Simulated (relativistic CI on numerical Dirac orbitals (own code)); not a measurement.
Calculated at this level of theory: Dirac-Coulomb-Breit CI, separate exchange-only KLI orbitals for each configuration, a model potential for QED, unscaled Slater integrals (own radial code, finite nucleus).

Configuration list (outside the closed core [Ar]): 3d¹⁰4s, 3d¹⁰4p, 3d¹⁰4d, 3d¹⁰4f, 3d¹⁰5s, 3d¹⁰5p, 3d¹⁰5d, 3d¹⁰5f, 3d¹⁰5g, 3d⁹4p², 3d⁹4s², 3d⁸4s4p², 3d¹⁰6s, 3d⁹4p4d, 3d¹⁰6p, 3d⁹4s4p, 3d¹⁰6d, 3d⁹4p4f, 3d⁸4s4d², 3d¹⁰6f, 3d⁹4d², 3d⁸4s4f², 3d⁹4d4f, 3d¹⁰7s, 3d⁹4s4d, 3d⁹4f², 3d⁹4s4f, 3d¹⁰8s, 3d⁸4s²4p, 3d⁹4s5s, 3d⁸4s²4d, 3d⁹4s5p, 3d⁸4s²4f, 3d⁸4s4p4d, 3d⁹4s5d, 3d⁹4s5f. Levels of other configurations are missing.

At this charge energies of transitions that change n are usually good to better than 1 %, and those within a shell (Δn = 0) to a few per cent.

Outline of the computed level scheme of Md LXXIII. Lowest level of each configuration: 3d¹⁰4s ²S1/2 at 0.00 eV; 3d¹⁰4p ²P°1/2 at 176.51 eV; 3d¹⁰4d ²D3/2 at 960.87 eV; 3d¹⁰4f ²F°5/2 at 1319.12 eV; 3d¹⁰5s ²S1/2 at 2401.84 eV; 3d¹⁰5p ²P°1/2 at 2487.40 eV; 3d¹⁰5d ²D3/2 at 2863.52 eV; 3d¹⁰5f ²F°5/2 at 3029.19 eV; 3d¹⁰5g ²G7/2 at 3110.07 eV.

Some strong electric-dipole decays among the lowest 16 levels: 3d¹⁰5g ²G9/2 → 3d¹⁰4f ²F°7/2 (1.3e+14 s⁻¹); 3d¹⁰5g ²G7/2 → 3d¹⁰4f ²F°5/2 (1.3e+14 s⁻¹); 3d¹⁰5f ²F°7/2 → 3d¹⁰4d ²D5/2 (7.5e+13 s⁻¹); 3d¹⁰5f ²F°5/2 → 3d¹⁰4d ²D3/2 (6.9e+13 s⁻¹); 3d¹⁰5s ²S1/2 → 3d¹⁰4p ²P°3/2 (4.9e+13 s⁻¹); 3d¹⁰5d ²D5/2 → 3d¹⁰4p ²P°3/2 (3.8e+13 s⁻¹); 3d¹⁰5p ²P°1/2 → 3d¹⁰4s ²S1/2 (3.3e+13 s⁻¹); 3d¹⁰5p ²P°1/2 → 3d¹⁰4d ²D3/2 (2.7e+13 s⁻¹).

LS names give the leading component of a level, which can be under half, so a name can repeat, a term be missing and a line seem to break the LS rules.

Time and hardware: the run behind this took 4.1 s on one thread (processor not recorded).
